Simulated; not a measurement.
Relaxation of C2H8SSi2 (13 atoms, charge 0, multiplicity 1), to a largest force component of 0.015 eV/Å in at most 40 steps.

Computed with RHF/cc-pVDZ.

```xyz
13
Properties=species:S:1:pos:R:3
C -0.678 -0.569 1.575
Si -0.535 -0.197 -0.248
Si 1.643 -0.511 -0.862
C -0.977 1.521 -0.807
S -0.711 2.830 0.128
H -0.464 -1.543 1.805
H -0.063 0.131 2.172
H -1.723 -0.348 1.873
H -1.353 -1.177 -0.941
H 2.571 0.415 -0.081
H 2.077 -1.909 -0.524
H 1.860 -0.270 -2.291
H -1.627 1.592 -1.784
```

Where does it end, and by what steps?

The run converged. After 8 steps the energy has fallen by 0.497 eV; S5 moved furthest, 0.52 Å.

```
step  energy less start (eV)  largest force component (eV/Å)  accepted
   0                  0.0000                           4.004       yes
   1                 -0.3038                           1.583       yes
   2                 -0.4509                           0.571       yes
   3                 -0.4686                           0.409       yes
   4                 -0.4841                           0.286       yes
   5                 -0.4941                           0.097       yes
   6                 -0.4960                           0.055       yes
   7                 -0.4964                           0.017       yes
   8                 -0.4965                           0.006       yes
```

```xyz
13
Properties=species:S:1:pos:R:3
C -0.728 -0.484 1.642
Si -0.513 -0.239 -0.217
Si 1.734 -0.578 -0.928
C -1.026 1.527 -0.749
S -1.209 2.780 0.252
H -0.457 -1.506 1.920
H -0.097 0.209 2.200
H -1.766 -0.309 1.934
H -1.390 -1.174 -0.982
H 2.650 0.339 -0.195
H 2.145 -1.983 -0.657
H 1.860 -0.317 -2.389
H -1.183 1.700 -1.817
```

Whether the end is a true minimum wasn't checked by a vibrational analysis.

Run time: 28 s on 2 threads of Arm Neoverse V1 (shared host), peak memory 0.29 GiB.
